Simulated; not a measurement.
At41+, configuration [Kr] 4d8. Calculated with a radial shooting solver on a logarithmic mesh with Libxc functionals: Dirac Kohn-Sham, LB94 model potential, spin-unpolarised, spherical densities, finite nucleus; open shells fill j = l - 1/2 first; Fermi nuclear charge, rms radius 5.5391 fm.

Normalised radial functions P(r) = r R(r) (large component), r in bohr:

| r | 4d3/2 |
|---|---|
| 0.0009576 | 0.0001 |
| 0.00108 | 0.0001 |
| 0.001217 | 0.0002 |
| 0.001373 | 0.0002 |
| 0.001547 | 0.0003 |
| 0.001745 | 0.0004 |
| 0.001967 | 0.0005 |
| 0.002218 | 0.0007 |
| 0.002501 | 0.0009 |
| 0.00282 | 0.0012 |
| 0.003179 | 0.0016 |
| 0.003585 | 0.0021 |
| 0.004074 | 0.0028 |
| 0.004593 | 0.0038 |
| 0.005179 | 0.0050 |
| 0.005839 | 0.0067 |
| 0.006584 | 0.0089 |
| 0.007423 | 0.0119 |
| 0.00837 | 0.0159 |
| 0.009437 | 0.0213 |
| 0.01064 | 0.0284 |
| 0.012 | 0.0378 |
| 0.01353 | 0.0502 |
| 0.01525 | 0.0664 |
| 0.0172 | 0.0876 |
| 0.01939 | 0.1148 |
| 0.02186 | 0.1497 |
| 0.02465 | 0.1938 |
| 0.02779 | 0.2487 |
| 0.03133 | 0.3162 |
| 0.03533 | 0.3974 |
| 0.03983 | 0.4931 |
| 0.04491 | 0.6025 |
| 0.05063 | 0.7233 |
| 0.05709 | 0.8506 |
| 0.06437 | 0.9765 |
| 0.07258 | 1.0893 |
| 0.08183 | 1.1738 |
| 0.09226 | 1.2118 |
| 0.104 | 1.1837 |
| 0.1173 | 1.0711 |
| 0.1322 | 0.8604 |
| 0.1491 | 0.5475 |
| 0.1681 | 0.1421 |
| 0.1911 | -0.3617 |
| 0.2154 | -0.8540 |
| 0.2429 | -1.3075 |
| 0.2739 | -1.6640 |
| 0.3088 | -1.8757 |
| 0.3482 | -1.9163 |
| 0.3925 | -1.7892 |
| 0.4426 | -1.5285 |
| 0.499 | -1.1906 |
| 0.5626 | -0.8401 |
| 0.6344 | -0.5321 |
| 0.7153 | -0.2991 |
| 0.8064 | -0.1472 |
| 0.9093 | -0.0625 |
| 1.025 | -0.0225 |
| 1.156 | -0.0067 |

4d3/2: eigenvalue -2108.2 eV, 1 radial node at r = 0.175 bohr, <r> = 0.351 bohr, 90 % of the charge inside 0.513 bohr.

The calculation behind this took 0.17 s on one thread (processor not recorded).
